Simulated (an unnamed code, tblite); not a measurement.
Cost and result up the ladder for `CCCCCCCCCCB(O)O` (36 atoms). The state is a singlet with charge 0. Geometry: PBE-D4/def2-SVP.

The unnamed code on 4 threads of Arm Neoverse N1 on a shared host; xTB runs through tblite. Times are rough, summed over both states, and most runs start from the orbitals of an earlier one. PBE0-D4/def2-TZVP serves as the yardstick here, not as an exact answer. The other state is a doublet.

The xTB rows come from tblite. HOMO above LUMO, or a gap near zero within one spin, warns that the state may not be the lowest or that an electron is smeared out.

Raw xTB energies of ions are shifted by several eV.

| level | functions | wall time | vertical IE (eV) | difference from PBE0-D4/def2-TZVP (eV) | remarks |
| --- | --- | --- | --- | --- | --- |
| GFN2-xTB | 75 | – | 12.83 | 3.15 | – |
| GFN1-xTB | 98 | – | 14.14 | 4.46 | – |
| PBE-D4/def2-TZVP (with forces) | 541 | 1.7 min | 8.96 | -0.72 | gap within one spin near zero (+1 doublet) |
| PBE0-D4/def2-TZVP | 541 | 3.7 min | 9.68 | 0.00 | – |
